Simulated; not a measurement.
input.yaml

```yaml
crystal:
  periodic: [false, false, false]
  atoms:
    - { symbol: Zn, position_ang: [-0.4545, -0.0583, -0.5501] }
    - { symbol: O, position_ang: [0.0831, -1.1441, 1.2791] }
    - { symbol: O, position_ang: [-0.4329, 0.2027, -2.2521] }
    - { symbol: H, position_ang: [0.702, -0.0325, 1.2585] }
    - { symbol: F, position_ang: [0.8762, 1.0237, 0.7062] }
    - { symbol: H, position_ang: [-0.5109, -1.1125, 2.0292] }
    - { symbol: H, position_ang: [-0.2631, 1.121, -2.4707] }
basis:
  gaussian: { orbitals: def2-SVP }
hamiltonian:
  xc: b3lyp
  dispersion: d4
relax:
  f_tol: 0.15
  max_steps: 25
  restrain:
    - { distance: [0, 4], at: 1.79, k: 30.0 }
    - { distance: [3, 1], at: 0.97, k: 30.0 }
    - { distance: [0, 1], at: 3.18, k: 30.0 }
    - { distance: [3, 4], at: 2.18, k: 30.0 }
```

Command:

```bash
$ dft run input.yaml --threads 2 --pin off --max-ram 3072MiB --backend cpu --events-out ev --progress --plain --runs-dir out
```

Hardware: 2 threads of Intel(R) Xeon(R) 6975P-C (Granite Rapids) (shared host).

Task: Roughly how long does this run take, and how much memory?

Result: 15 s, with a peak of 0.19 GiB, for 11 ionic steps.
